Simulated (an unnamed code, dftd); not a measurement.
Reaction: BSiH3F2 (difluoroboranylsilane, SMILES FB(F)[SiH3]) → BSiH3F (SMILES F[B][SiH3], doublet) + F (doublet) (the B-F bond breaks)
Each species at its own B3LYP-D3(BJ)/def2-TZVP minimum (unnamed code).

Property: bond dissociation energy (electronic), in kcal/mol. Radicals and triplets start from unrestricted determinants; spin-orbit coupling is neglected. Cores are frozen in correlated methods. Rows without X2C or -DK are non-relativistic. CBS(X,Y): correlation extrapolated as X^-3, Hartree-Fock from the larger set. A bracket is a step between two methods taken in the basis named. The functionals are non-relativistic, so their misses hold any scalar relativity. Double hybrids freeze cores in their MP2 part. '+ core + X2C': CCSD(T) terms for core correlation (cc-pwCVTZ, 1s frozen past Ne) and scalar relativity (cc-pVTZ-DK).

Compared with CCSD(T)/CBS(cc-pV(T+d)Z,cc-pV(Q+d)Z) + [CCSDT(Q) - CCSD(T)]/cc-pV(D+d)Z + core + X2C (unnamed code): 172.3 kcal/mol.

Costs are rough ratios of core time, to one figure, on one kind of shared machine, summed over the single points of the molecules; atoms, geometries and frequencies are left out. The first row took roughly 10 core seconds; short runs hold start-up time.

| level | program | cost relative to the first row | difference (kcal/mol) |
|---|---|---|---|
| B3LYP-D4/def2-TZVPD | unnamed code + dftd4 | 1 | -5.4 |
| CAM-B3LYP-D4/def2-TZVPD | unnamed code + dftd4 | 1 | -2.3 |
| r2SCANh-D4/def2-TZVPD | unnamed code + dftd4 | 1 | -7.3 |
| CCSD(T)/cc-pV(D+d)Z | unnamed code | 1 | -12.2 |
| B2PLYP-D3(BJ)/def2-TZVPD | unnamed code + dftd3 | 2 | -3.6 |
| B2GP-PLYP-D3(BJ)/def2-TZVPD | unnamed code + dftd3 | 2 | -3.3 |

The dearest row costs roughly 2 times the first. Costs within a factor of two don't rank. The table holds for this case alone.
